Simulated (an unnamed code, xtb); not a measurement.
One start, two levels: SiCCl4, start arrangement: three ligands on one centre, atom Si1.

```xyz
6

Si    -0.1123    -0.4567    -0.1066
C      0.4656     0.7682     1.1827
Cl    -0.4430     0.5385    -1.9605
Cl    -1.9306    -1.3716     0.5209
Cl     1.3614    -1.9689    -0.3871
Cl     0.6589     2.4905     0.7507
```
Charge 0, spin multiplicity 1.

With GFN2-xTB as run in xtb the first stationary point (minimum) lies 52.8 kJ/mol below the start; the network of the start is kept, and the end is three-dimensional, 5 bonds (1 C with 2 neighbours, 4 Cl with 1 neighbour, 1 Si with 4 neighbours), SMILES Cl[C][Si](Cl)(Cl)Cl; point group Cs.

Problem. What does PBE0-D3(BJ)/def2-TZVP, restricted in the unnamed code give from the same start?

Solution. The same connectivity: the first stationary point (minimum) lies 62.2 kJ/mol below the start; the network of the start is kept, and the end is three-dimensional, 5 bonds (1 C with 2 neighbours, 4 Cl with 1 neighbour, 1 Si with 4 neighbours), SMILES Cl[C][Si](Cl)(Cl)Cl; point group Cs.
Distances (Å): Si1–C2 1.891, Si1–Cl3 2.036, Si1–Cl4 2.028, Si1–Cl5 2.028, C2–Cl6 1.661; angles (°): C2–Si1–Cl3 118.5, C2–Si1–Cl4 104.0, C2–Si1–Cl5 104.0, Cl3–Si1–Cl4 109.3, Cl3–Si1–Cl5 109.3, Cl4–Si1–Cl5 111.6, Si1–C2–Cl6 113.8. The multiplicity was held at 1; other spin states were not compared, and one may lie lower.
PBE0-D3(BJ): Another start of this set ends 7.16 kJ/mol lower at this level (ClC(Cl)=[Si](Cl)Cl; C2v). Bonds are judged by distance (1.2 times the sum of covalent radii, 1.32 for bridging hydrogen, 1.5 where pieces are held stiffly; atoms across a flat four-ring of two O, N, S or halogen bridges, and doubly bridged s-block atoms, are not joined).
